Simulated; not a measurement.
Program: an electronic-structure code. Geometries: PBE0-D4/def2-TZVP. ΔE: electronic, gas phase. CBS: MP2 limit from def2 TZ/QZ plus the TZ coupled-cluster correction, frozen cores. Double bonds are as drawn, so ΔE can hold a change between cis and trans. One conformer a species, not always the lowest.

Consider the formal exchange of groups at the Si–N bond: `N/C=N/[SiH3]` + `BOC(C)C` → `BOC(C)[SiH3]` + `C/N=C\N`.

```csv
species,MP2/def2-QZVPP energy (Eh)
`N/C=N/[SiH3]`,-440.04388
`BOC(C)C`,-219.45046
`BOC(C)[SiH3]`,-470.44906
`C/N=C\N`,-188.99803
```

Question: Work out ΔE.

Answer: ΔE = (-470.44906) + (-188.99803) − (-440.04388) − (-219.45046) = 0.04725 Eh = +124.1 kJ/mol. CCSD(T)/CBS gives +118.4 kJ/mol.

Largest T1 diagnostic among the species: 0.014.

From PBE to PBE0 (25 % exact exchange), in def2-TZVPP and without D4, ΔE moves by +6.0 kJ/mol. In def2-TZVPP, CCSD(T) changes the Hartree–Fock value by −18.5 kJ/mol (the triples alone add −2.2 kJ/mol) and MP2 changes it by −12.6 kJ/mol.

Wall-clock times of runs on species here: CCSD(T)/def2-TZVPP single point (4 runs), 29 s to 3.6 min each. They ran on 2 to 4 threads of Arm Neoverse V2 or Intel Xeon 6975P-C (where recorded). Some shared hosts; development build.
